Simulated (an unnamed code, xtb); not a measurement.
**C2H9NOSi3: which of two isomers lies lower**

Structure a: `N#C[Si@@H](C[SiH3])O[SiH3]`, a singlet. Structure b: `N#C[SiH2]C[SiH2]O[SiH3]`, a singlet. Both are isolated molecules in the gas phase, relaxed with B3LYP/def2-SVP; each stands in its lowest conformer found.

Question: Estimate E(b) − E(a) at the level CCSD(T)/def2-SVP + ΔMP2/def2-TZVPP.

Answer: Too close to call at this level: CCSD(T)/def2-SVP + ΔMP2/def2-TZVPP gives E(b) − E(a) = +3.83 kJ/mol.

Level by level:

| level | geometry | E(b) − E(a) (kJ/mol) | departure from the last row (kJ/mol) | job, with rough time for the two |
| --- | --- | --- | --- | --- |
| B3LYP/def2-SVP | B3LYP/def2-SVP | +4.62 | +0.80 | optimisation, 3.5 min |
| HF/def2-SVP | B3LYP/def2-SVP | +4.47 | +0.64 | part of the CCSD(T) run |
| MP2/def2-SVP | B3LYP/def2-SVP | +4.12 | +0.29 | part of the CCSD(T) run |
| CCSD(T)/def2-SVP | B3LYP/def2-SVP | +4.40 | +0.57 | single point |
| CCSD(T)/def2-SVP + ΔMP2/def2-TZVPP | B3LYP/def2-SVP | +3.83 |  | single point, 1.7 min |

As drawn, both hold the same kinds of bond in the same numbers.

The largest departure from CCSD(T)/def2-SVP + ΔMP2/def2-TZVPP is that of B3LYP/def2-SVP, 0.80 kJ/mol. Levels run at GFN2-xTB geometries aren't shown. The last row adds to CCSD(T) the change of the MP2 difference between the two basis sets, here −0.57 kJ/mol.

With thermal terms from frequencies at re-optimised GFN2-xTB minima (ideal gas, soft modes damped towards free rotors, one conformer each, 298.15 K, 1 atm): on the last row, ΔE + ΔZPE = +3.77, ΔH = +3.64, ΔG = +3.39 kJ/mol.

The correlated steps freeze 19 core orbitals. Mirror images aren't counted in ΔG. Programs: unnamed code, xtb 6.7.1; the last row on 4 threads of Arm Neoverse V1 on a shared host.
